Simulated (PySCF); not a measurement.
Al(F)(Me)2(NH3) (C2H9AlFN), SMILES N.[CH3][Al]([F])[CH3] (of its parts, which are bonded in the computed structure), neutral, multiplicity 1. Atoms are numbered in the order given.

```xyz
14

Al    -0.1394     0.1567     0.1438
F      0.5268     1.6612    -0.2819
C      0.3792    -0.5130     1.9188
H     -0.1751     0.0104     2.7169
H      1.4508    -0.3581     2.1342
H      0.1673    -1.5886     2.0526
C     -1.9130    -0.2172    -0.6194
H     -2.7016     0.3319    -0.0766
H     -2.1893    -1.2851    -0.5645
H     -1.9934     0.0910    -1.6764
N      1.1020    -0.9276    -1.1027
H      0.9590    -1.9370    -1.0577
H      2.0780    -0.7414    -0.8670
H      0.9643    -0.6373    -2.0720
```

Geometry: PBE0-D3(BJ)/def2-SVP. The structure was generated by enumeration; whether it is a known compound was not checked.

Two levels are set side by side: PBE/pcSseg-1 (PySCF) and B3LYP/pcSseg-1 (PySCF). GIAO shifts against CFCl3 (¹⁹F), NH3 (¹⁵N), TMS (¹H), TMS (¹³C) at the same level; non-relativistic, no solvent, atoms listed together averaged. Differences are taken from unrounded values.

```json
[
 {"quantity": "δ(¹⁹F) of F2 (ppm)", "B3LYP": "-201.0"},
 {"quantity": "δ(¹³C) of C3, C7 (ppm)", "B3LYP": "-12.0"},
 {"quantity": "δ(¹⁵N) of N11 (ppm)", "B3LYP": "40.1"}
]
```

Task: What does PBE give, and how far is it from B3LYP? (The exact figures need the calculation; the answer reports its results.)

Result: 
| quantity | PBE | PBE minus B3LYP |
|---|---|---|
| δ(¹⁹F) of F2 (ppm) | -214.8 | -13.8 |
| δ(¹³C) of C3, C7 (ppm) | -12.3 | -0.4 |
| δ(¹⁵N) of N11 (ppm) | 41.8 | 1.6 |

Rough cost on one machine, each run with all the roots and properties that it gave: B3LYP against PBE within a factor of 2.
